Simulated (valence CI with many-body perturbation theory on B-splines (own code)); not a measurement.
Missing levels of Bh76+

Level of theory: relativistic CI+MBPT: three valence electrons over a frozen Dirac-Fock core [Ar] 3d10, a basis of 11 s, 11 p, 9 d, 7 f, 5 g, 2 h, 1 i functions for each j, with the one-electron correlation potential Σ1, the two-electron term Σ2, the three-electron term Σ3, Breit, model QED; selected CI, second order for the rest (own B-spline code, finite nucleus).

The last digits are not significant, and no measured levels were compared; by estimate large intervals hold to a few tenths of a per cent, small ones and those within an open d or f shell to about a per cent.

```tsv
Level	E (eV)
(4s^2 4p1/2) J=1/2	0.0
(4s 4p1/2^2) J=1/2	?
(4s^2 4p3/2) J=3/2	736.6
(4s 4p1/2 4p3/2) J=3/2 [a]	907.6
(4s 4p1/2 4p3/2) J=5/2	922.8
(4s 4p1/2 4p3/2) J=3/2 [b]	941.5
(4s 4p1/2 4p3/2) J=1/2	944.5
(4s^2 4d3/2) J=3/2	1024.7
(4p1/2^2 4p3/2) J=3/2	1136.5
(4s^2 4d5/2) J=5/2	1159.6
(4s 4p1/2 4d3/2) J=3/2 [a]	1180.9
(4s 4p1/2 4d3/2) J=5/2	?
(4s 4p1/2 4d3/2) J=1/2	?
(4s 4p1/2 4d3/2) J=3/2 [b]	1222.4
(4s 4p1/2 4d5/2) J=5/2 [a]	1332.4
(4s 4p1/2 4d5/2) J=7/2	?
(4s 4p1/2 4d5/2) J=5/2 [b]	?
(4s 4p1/2 4d5/2) J=3/2	?
(4p1/2^2 4d3/2) J=3/2	1404.5
(4s^2 4f5/2) J=5/2	1447.9
```

Levels are named by their leading jj configuration (3d3/2^4 stands for four electrons in 3d with j = 3/2), which in mixed levels can hold well under half, so a name can repeat and another be missing. Letters in brackets count levels of one name in rising energy.

**Question.** The levels stand in rising order. What does the calculation give for the missing energies?

**Answer.** (4s 4p1/2^2) J=1/2 196.0; (4s 4p1/2 4d3/2) J=5/2 1195.7; (4s 4p1/2 4d3/2) J=1/2 1217.7; (4s 4p1/2 4d5/2) J=7/2 1344.6; (4s 4p1/2 4d5/2) J=5/2 [b] 1354.3; (4s 4p1/2 4d5/2) J=3/2 1356.7.

Run time: the run behind this needed 97 s (wall time) on one thread of Arm Neoverse V2. The host was shared, so the time is rough.
